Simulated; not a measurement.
Ionisation ladder of lawrencium, from Lr LXVII to Lr LXXXVIII. Each ion is in the ground configuration listed by NIST, and IE = E(next ion) - E(this ion). Method: Dirac Kohn-Sham, relativistic LDA (MacDonald-Vosko exchange, VWN5 correlation), spin-unpolarised, spherical densities, finite nucleus; open shells fill j = l - 1/2 first; Fermi nuclear charge, rms radius 5.95 fm (estimated from 0.836 A^(1/3) + 0.57 fm); computed with a radial shooting solver on a logarithmic mesh with Libxc functionals.

species          configuration  E (hartree)  IE, Delta-SCF (eV)  IE, NIST (eV)    kind  error (eV)
Lr LXVII              [Kr] 4d1  -33829.6491              4635.0           4630  theory        +5.0
Lr LXVIII                 [Kr]  -33659.3178              4987.4           4990  theory        -2.6
Lr LXIX      [Ar] 3d10 4s2 4p5  -33476.0356              5074.5           5070  theory        +4.5
Lr LXX       [Ar] 3d10 4s2 4p4  -33289.5527              5161.7           5160  theory        +1.7
Lr LXXI      [Ar] 3d10 4s2 4p3  -33099.8633              5249.0           5250  theory        -1.0
Lr LXXII     [Ar] 3d10 4s2 4p2  -32906.9656              5933.7           5920  theory       +13.7
Lr LXXIII    [Ar] 3d10 4s2 4p1  -32688.9054              6031.9           6030  theory        +1.9
Lr LXXIV         [Ar] 3d10 4s2  -32467.2355              6300.8           6290  theory       +10.8
Lr LXXV          [Ar] 3d10 4s1  -32235.6863              6394.0           6390  theory        +4.0
Lr LXXVI             [Ar] 3d10  -32000.7094              9913.0           9920  theory        -7.0
Lr LXXVII             [Ar] 3d9  -31636.4135             10110.6          10110  theory        +0.6
Lr LXXVIII            [Ar] 3d8  -31264.8574             10309.6          10310  theory        -0.4
Lr LXXIX              [Ar] 3d7  -30885.9877             10510.0          10520  theory       -10.0
Lr LXXX               [Ar] 3d6  -30499.7518             10711.9          10720  theory        -8.1
Lr LXXXI              [Ar] 3d5  -30106.0978             10915.1          10920  theory        -4.9
Lr LXXXII             [Ar] 3d4  -29704.9747             11476.1          11470  theory        +6.1
Lr LXXXIII            [Ar] 3d3  -29283.2373             11691.5          11680  theory       +11.5
Lr LXXXIV             [Ar] 3d2  -28853.5833             11908.3          11910  theory        -1.7
Lr LXXXV              [Ar] 3d1  -28415.9602             12126.6          12120  theory        +6.6
Lr LXXXVI                 [Ar]  -27970.3177             12708.7          12710  theory        -1.3
Lr LXXXVII        [Ne] 3s2 3p5  -27503.2799             12894.3          12890  theory        +4.3
Lr LXXXVIII       [Ne] 3s2 3p4  -27029.4247             13080.1          13090  theory        -9.9

Reference values: NIST Atomic Spectra Database (exp. = measured, semi-emp. = semi-empirical, theory = theoretical value adopted there). The ionisation energy per charge of the ion left behind rises most, in proportion, at Lr LXXVI ([Ar] 3d10), from 85.254 to 130.43 eV. Spin polarisation and multiplet splitting are left out, so open shells lie too high by an amount that depends on their filling.

Beside tabulated values, note that spin-unpolarised runs miss the spin-polarisation part of the exchange energy of open shells.

Cost: 23 timed runs behind this needed 0.04 to 0.09 s of wall time each (median 0.06 s), on one thread (processor not recorded).
